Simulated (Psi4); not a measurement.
C$_{2}$H$_{5}$CdF (SMILES C[CH2][Cd][F]), singlet, geometry from GFN2-xTB (which bends C–Cd–F strongly here, though two-coordinate Cd(II) is close to linear, so the dipole moment and energy are those of a distorted shape) (core potentials on Cd).

Here is a job for Psi4.
```
memory 2 GB

molecule {
0 1
  Cd    0.44868507   -0.10098370    0.41301647
  F    -0.23158909    1.78579579    0.66031460
  C    -0.79506040   -1.19662809   -0.98933067
  C    -1.37839588   -0.13556924   -1.90820136
  H    -1.58154593   -1.67934782   -0.40315202
  H    -0.23638129   -1.94540328   -1.54896807
  H    -0.60247866    0.31089774   -2.53631460
  H    -1.86042150    0.65614355   -1.32744757
  H    -2.13101643   -0.57405046   -2.56654754
}

set basis def2-sv(p)

energy('b3lyp')
print_variables()
```

### Question
Estimate the dipole moment that B3LYP/def2-SV(P) run with Psi4 1.11 returns for this input.

### Answer
3.74 D

### Question
Predict the total energy from B3LYP/def2-SV(P).

### Answer
-346.6696 Eh

### Question
Estimate the nuclear repulsion energy that B3LYP/def2-SV(P) returns for this input.

### Answer
175.0524 Eh

### Question
Give the number of basis functions at the level B3LYP/def2-SV(P).

### Answer
76

### Question
Roughly what does it cost on one core?

### Answer
around 11 core-seconds (rough).
